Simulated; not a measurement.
Basis sets compared for Co(trop)3 (C₂₁H₁₅CoO₆). The state is a singlet with charge 0. Geometry r2SCAN-D4/def2-SVP. The program on 4 threads of AMD EPYC 7R13 on a shared host and a share (37 GiB) of an NVIDIA H100 80GB HBM3; times are rough, and most runs start from earlier orbitals.

```xyz
43

Co   -0.003    0.002   -0.005
O    -0.697   -0.724   -1.592
C    -0.062   -1.775   -1.973
C    -0.474   -2.432   -3.154
C     0.037   -3.569   -3.776
C     1.108   -4.390   -3.406
C     1.935   -4.242   -2.287
C     1.915   -3.278   -1.282
C     1.056   -2.171   -1.097
O     1.233   -1.410   -0.076
H    -1.331   -1.943   -3.628
H    -0.485   -3.861   -4.694
H     1.322   -5.238   -4.062
H     2.721   -4.998   -2.179
H     2.669   -3.359   -0.492
O    -1.308    1.352    0.046
C    -2.363    0.995    0.688
C    -3.431    1.912    0.811
C    -4.664    1.776    1.445
C    -5.198    0.689    2.146
C    -4.589   -0.550    2.370
C    -3.338   -1.015    1.972
C    -2.320   -0.375    1.230
O    -1.233   -1.016    0.984
H    -3.222    2.867    0.319
H    -5.309    2.660    1.383
H    -6.201    0.823    2.562
H    -5.182   -1.269    2.946
H    -3.065   -2.035    2.264
O     1.210    1.092   -0.936
C     1.966    1.773   -0.150
C     2.934    2.636   -0.710
C     3.860    3.472   -0.091
C     4.096    3.697    1.270
C     3.429    3.108    2.349
C     2.392    2.179    2.359
C     1.713    1.558    1.287
O     0.777    0.716    1.547
H     2.927    2.619   -1.805
H     4.498    4.037   -0.780
H     4.889    4.410    1.516
H     3.769    3.424    3.342
H     2.018    1.853    3.335
```

Single mean-field runs in def2-SVP, def2-TZVP are fitted with def2-universal-jkfit. The restricted singlet is unstable towards broken spin symmetry in Hartree–Fock (as tested in another run); at PBE-D4/def2-TZVP, PBE0-D4/def2-SVP, PBE0-D4/def2-TZVP this wasn't settled.

Binding counts from free atoms (Co quartet, O triplet, C triplet, H doublet) in the same basis, without a counterpoise term.

```
           level  functions  energy (Eh)  HOMO (eV)  LUMO (eV)  binding per atom (eV)  wall time
 PBE-D4/def2-SVP        484   -2640.7595      -4.69      -2.72                   5.54      4.5 s
PBE0-D4/def2-SVP        484   -2640.7458      -6.02      -1.75                   5.33      7.5 s
```

Task: Estimate the rows for PBE-D4/def2-TZVP (with forces), PBE0-D4/def2-TZVP (with forces).

Result: 
```tsv
level	functions	energy (Eh)	HOMO (eV)	LUMO (eV)	binding per atom (eV)	wall time
PBE-D4/def2-TZVP (with forces)	972	-2642.3217	-4.74	-2.75	5.42	9 s
PBE0-D4/def2-TZVP (with forces)	972	-2642.2994	-6.04	-1.78	5.23	11 s
```
